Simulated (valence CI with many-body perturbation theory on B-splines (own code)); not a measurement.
## Energy levels of Lr38+

Level of theory: relativistic CI+MBPT: five valence electrons over a frozen Dirac-Fock core [Kr] 4d10 4f14, a basis of 9 s, 9 p, 8 d, 6 f, 3 g, 1 h functions for each j, with the one-electron correlation potential Σ1 (screened to all orders), the two-electron term Σ2, the three-electron term Σ3, Breit, model QED; selected single and double excitations, second order for the rest, scaled by the run's own slope (own B-spline code, finite nucleus).

The last digits are not significant, and no measured levels were compared; by estimate large intervals hold to a few tenths of a per cent, small ones and those within an open d or f shell to about a per cent. The list stops below the first excitations out of the core.

Levels 1 to 9 of 9, with energies above the lowest level, (5s^2 5p1/2^2 5p3/2) J=3/2. "Leading %" is the weight of the configuration and term that name the level; weights of strongly mixed levels are sums over their largest components and can fall short, so below about 35 % the name and the second component can differ from the true leading terms, or belong to a minority configuration. In the jj column 3d3/2^4 stands for four electrons in 3d with j = 3/2. Lifetimes count E1, E2, E3, M1 and M2 decay at the calculated energies, and are blank where another channel may lead or the interval is too uncertain; long ones can be off by a factor of two.

| No. | Configuration | Term | J | E (cm⁻¹) | Leading % | Lifetime | Second component | g | Leading jj |
| --- | --- | --- | --- | --- | --- | --- | --- | --- | --- |
| 1 | 5s²5p³ | ²P° | 3/2 | 0 | 48 |  | 27 % 5s²5p³ ²D° | 1.345 | 5s^2 5p1/2^2 5p3/2 (100 %) |
| 2 | 5s²5p²5d | ²D | 3/2 | 1126900 | 42 | 26.4 ps | 33 % 5s²5p²5d ⁴F | 0.789 | 5s^2 5p1/2^2 5d3/2 (99 %) |
| 3 | 5s²5p³ | ⁴S° | 3/2 | 1173700 | 55 | 34.4 ns | 44 % 5s²5p³ ²D° | 1.463 | 5s^2 5p1/2 5p3/2^2 (99 %) |
| 4 | 5s²5p³ | ²D° | 5/2 | 1205500 | 99 | 86.8 ns |  | 1.196 | 5s^2 5p1/2 5p3/2^2 (99 %) |
| 5 | 5s²5p³ | ²P° | 1/2 | 1247900 | 99 | 47.6 ns |  | 0.660 | 5s^2 5p1/2 5p3/2^2 (99 %) |
| 6 | 5s²5p²5d | ²D | 5/2 | 1381500 | 34 | 2.15 ps | 20 % 5s²5p²5d ⁴D | 1.203 | 5s^2 5p1/2^2 5d5/2 (98 %) |
| 7 | 5s5p⁴ | ⁴P | 5/2 | 1912300 | 68 | 2.81 ps | 29 % 5s5p⁴ ²D | 1.470 | 5s 5p1/2^2 5p3/2^2 (97 %) |
| 8 | 5s5p⁴ | ²S | 1/2 | 2003500 | 62 | 1.31 ps | 25 % 5s5p⁴ ⁴P | 2.049 | 5s 5p1/2^2 5p3/2^2 (96 %) |
| 9 | 5s5p⁴ | ²P | 3/2 | 2011100 | 47 | 644 fs | 34 % 5s5p⁴ ²D | 1.185 | 5s 5p1/2^2 5p3/2^2 (94 %) |

The ionisation energy to 5s²5p² ³P0 of the next ion comes out as 1398 eV (NIST: 1410 ± 70 eV (theoretical)). All 9 levels together are meant to be complete up to 2250500 cm⁻¹.

Cost: the run behind this took 1.9 min (wall time) on one thread of Arm Neoverse V1. The host was shared with other jobs, which can slow a run.
